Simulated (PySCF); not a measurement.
Input and output

[Ra(BH4)]+ (singlet). PySCF 2.14.0, RKS CAM-B3LYP, Ra CRENBL with ECP78, B def2-SVP, H def2-SVP; non-relativistic Hamiltonian with scalar-relativistic core potentials where named; density fitting; no spin-orbit coupling. Purpose: singlet excitations, Tamm-Dancoff CAM-B3LYP.

```python
mol = gto.M(atom='''
Ra     0.00000     0.00000    -0.07471
B     -0.00000    -0.00000     2.65758
H     -0.00000    -0.00000     3.86941
H      1.17415     0.00004     2.17861
H     -0.58711     1.01683     2.17861
H     -0.58704    -1.01686     2.17861''',
    basis={'Ra': 'CRENBL', 'B': 'def2-SVP', 'H': 'def2-SVP'},
    ecp={'Ra': 'CRENBL'},
    charge=1, spin=0)
mf = dft.RKS(mol, xc='CAMB3LYP')
mf.grids.atom_grid = (50, 194)
mf = mf.density_fit()  # fitting sets: Ra AutoAux, B def2-universal-JKFIT, H def2-universal-JKFIT
mf.conv_tol = 1e-08; mf.max_cycle = 55
mf.kernel(dm0)  # dm0: converged density of the relaxed state
td = mf.TDA(); td.nstates = 8; td.kernel()
```

Run from Python with OMP_NUM_THREADS=2; the lines above give its settings. Where DIIS fails, smearing, a level shift and second-order steps follow.
It took 18 s on 2 threads of Arm Neoverse V1 (shared host), from an already converged density.

Question: Where do the frontier levels lie, over both spins?

Answer: HOMO -13.44 eV, LUMO -5.68 eV. 

Question: What are the Mulliken charges and spins?

Answer: 
```json
{"atom": "Ra1", "charge (e)": "1.501", "spin (e)": "0.000"}
{"atom": "B2", "charge (e)": "-0.170", "spin (e)": "0.000"}
{"atom": "H3", "charge (e)": "0.048", "spin (e)": "0.000"}
{"atom": "H4", "charge (e)": "-0.126", "spin (e)": "0.000"}
{"atom": "H5", "charge (e)": "-0.127", "spin (e)": "0.000"}
{"atom": "H6", "charge (e)": "-0.127", "spin (e)": "0.000"}
```

Question: Which singlet excitations follow (Tamm-Dancoff, 8 states)?

Answer: 
```tsv
state	eV	oscillator strength
1	5.44	0.0257
2	5.64	0.0141
3	5.64	0.0141
4	6.64	0.0006
5	6.64	0.0006
6	6.80	0.0000
7	6.89	0.0012
8	6.92	0.0146
```

The geometry was relaxed with BP86 (Ra CRENBL with ECP78, B def2-SVP, H def2-SVP).
